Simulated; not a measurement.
Pu IV, configuration [Rn] 5f5.

Calculated with a radial shooting solver on a logarithmic mesh with Libxc functionals: scalar-relativistic Kohn-Sham, PBE, spin-unpolarised, spherical densities, point nucleus.

Energy parts (eV):
| part | energy |
|---|---|
| total | -804629.58 |
| kinetic | 956831.12 |
| electron-nucleus | -2044207.27 |
| Hartree | 296080.67 |
| exchange-correlation | -13334.10 |

Orbitals (lengths in bohr, moments of r in powers of bohr):
orbital  occ.  eigenvalue (eV)      <r>       <r^4>
1s          2        -122438.1  0.01320   1.737e-07
2s          2        -23103.00  0.05542  0.00002355
2p          6        -19031.92  0.05200  0.00002199
3s          2        -5893.187   0.1431   0.0008300
3p          6        -4769.873   0.1479    0.001009
3d         10        -3832.285   0.1347   0.0007813
4s          2        -1540.119   0.3091     0.01659
4p          6        -1173.785   0.3340     0.02334
4d         10        -817.7295   0.3462     0.02913
4f         14        -444.3977   0.3404     0.03239
5s          2        -365.1900   0.6388      0.2907
5p          6        -250.7555   0.7205      0.4831
5d         10        -133.5515   0.8414      0.9737
5f          5         -28.3433    1.292       8.203
6s          2         -75.3772    1.398       6.775
6p          6         -47.7153    1.712       15.74

The highest occupied level is 5f at -28.343 eV. The density falls to 0.001 e/bohr^3 at r = 3.52 bohr. Summed over all electrons, <r^2> = 51.28 bohr^2, which gives a Langevin (diamagnetic) susceptibility term of -40.6 x 10^-6 cm^3/mol.

Cost: the run behind this took 0.14 s (wall time) on one thread (processor not recorded).
